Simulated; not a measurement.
## Molecular dynamics of ClH$_{3}$MgO$_{3}$

Input file:

```yaml
crystal:
  periodic: [false, false, false]
  atoms:
    - { symbol: Mg, position_ang: [-0.738923, -0.023995, -0.704575] }
    - { symbol: O, position_ang: [1.088632, -0.414825, -0.85824] }
    - { symbol: Cl, position_ang: [-2.667852, 0.297425, -1.844185] }
    - { symbol: H, position_ang: [1.223289, 0.167154, 0.247922] }
    - { symbol: O, position_ang: [0.68881, 0.81995, 1.095377] }
    - { symbol: O, position_ang: [-0.515329, -0.118749, 1.274595] }
    - { symbol: H, position_ang: [1.782862, -0.844626, -1.36026] }
    - { symbol: H, position_ang: [-0.861489, 0.117567, 2.149364] }
magnetization:
  spin_polarized: true
basis:
  gaussian: { orbitals: "6-31G" }
hamiltonian:
  xc: pbe0
  dispersion: d4
md:
  timestep: 0.5
  n_steps: 200
  ensemble: nve
  temperature: 300.0
  initial_velocities: maxwell_boltzmann
  seed: 4385
```

Launched with:

```bash
$ dft run input.yaml --threads 2 --pin off --max-ram 3072MiB --backend cpu --events-out ev --progress --plain --runs-dir out
```

It starts at the highest image of a converged band, a first-order saddle point between two minima.

Output, in part (step lines, the closing report, with atoms numbered from 0):

```
md step     0: t =     0.00 fs  T =   300.0 K  F+E_penalty+E_count = -24141.90645137 eV  E_kin = 0.232668 eV  conserved = -24141.67378337 eV  (31 SCF iters)
[... lines left out ...]
Total energy: -24141.88871941 eV, -887.1980464784 hartree
Atom 0 at    -0.694640     0.214261    -0.459047 Å, force    -0.566654     0.720659     0.411944 eV/Å
Atom 1 at     0.856942    -0.649833    -1.193645 Å, force     1.853362    -0.590411     1.394320 eV/Å
Atom 2 at    -2.464200     0.261378    -1.899251 Å, force     0.025773    -0.082403     0.042304 eV/Å
Atom 3 at     1.621451    -0.601734    -0.483086 Å, force    -1.837780    -0.447141    -2.163387 eV/Å
Atom 4 at     0.156478     1.116536     1.072450 Å, force     0.097458    -0.002815    -0.493597 eV/Å
Atom 5 at    -0.257556    -0.356247     1.442504 Å, force    -0.020564    -0.018864     0.283810 eV/Å
Atom 6 at     0.843215    -1.416971    -1.812220 Å, force     0.550633     0.652889     0.622283 eV/Å
Atom 7 at    -0.514739    -0.226124     2.371117 Å, force    -0.102228    -0.231914    -0.097676 eV/Å
Dipole moment:     1.068059    -0.833747     0.275947 e Å
```

The steps, from the saved trajectory:

```tsv
time (fs)	T (K)	potential energy less start (eV)	conserved less start (meV/atom)
0.0	300	0.000	0.00
3.0	238	0.049	0.03
6.0	178	0.095	0.05
9.0	194	0.082	0.02
12.0	188	0.087	0.03
15.0	174	0.098	0.05
18.0	215	0.066	0.01
21.0	167	0.103	0.01
24.0	219	0.063	-0.02
27.0	231	0.054	0.02
30.0	228	0.056	0.05
33.0	353	-0.042	-0.07
36.0	255	0.036	0.12
39.0	418	-0.092	-0.07
42.0	369	-0.053	0.06
45.0	515	-0.167	-0.09
48.0	410	-0.084	0.19
51.0	528	-0.178	-0.08
54.0	457	-0.121	0.06
57.0	458	-0.122	-0.01
60.0	544	-0.191	-0.24
63.0	380	-0.061	0.13
66.0	482	-0.143	-0.24
69.0	435	-0.107	-0.23
72.0	288	0.011	0.14
75.0	442	-0.112	-0.28
78.0	394	-0.074	-0.16
81.0	312	-0.009	0.13
84.0	486	-0.146	-0.28
87.0	401	-0.079	-0.08
90.0	317	-0.012	0.12
93.0	484	-0.145	-0.29
96.0	393	-0.073	-0.07
99.0	295	0.005	0.12
```

All steps were run. The conserved energy stayed within 0.3 meV per atom of its start (net change 0.15 meV per atom), so the integration is sound. The kinetic energy rose, since the run started high on the potential surface and went downhill. A run of 0.1 ps of so small a system gives no equilibrium averages. The orbitals stay closed-shell, which can raise the energy where a bond breaks towards radicals; this wasn't checked here. Limits of this set-up: no polarisation functions.

Between its relaxed ends the band would form Mg1–O5, O2–H4 and break H4–O5. These pairs go: Mg1–O5 2.45 → 1.97 Å, O2–H4 1.26 → 1.04 Å, H4–O5 1.20 → 2.74 Å. In the last frame they stand as after the step (other bonds may differ from the relaxed reactants and products). It ends as one piece, ClH3MgO3. Pairs count as bonded within 1.25 times the sum of covalent radii (0.12 Å more for H–H).

Last frame:

```xyz
8
Properties=species:S:1:pos:R:3
Mg -0.695 0.214 -0.459
O 0.857 -0.650 -1.194
Cl -2.464 0.261 -1.899
H 1.621 -0.602 -0.483
O 0.157 1.117 1.072
O -0.258 -0.356 1.442
H 0.843 -1.417 -1.812
H -0.515 -0.226 2.371
```

Run time: 14 min on 2 threads of Intel(R) Xeon(R) Platinum 8259CL CPU @ 2.50GHz (Skylake/Cascade Lake), on a shared host, peak memory 0.21 GiB.
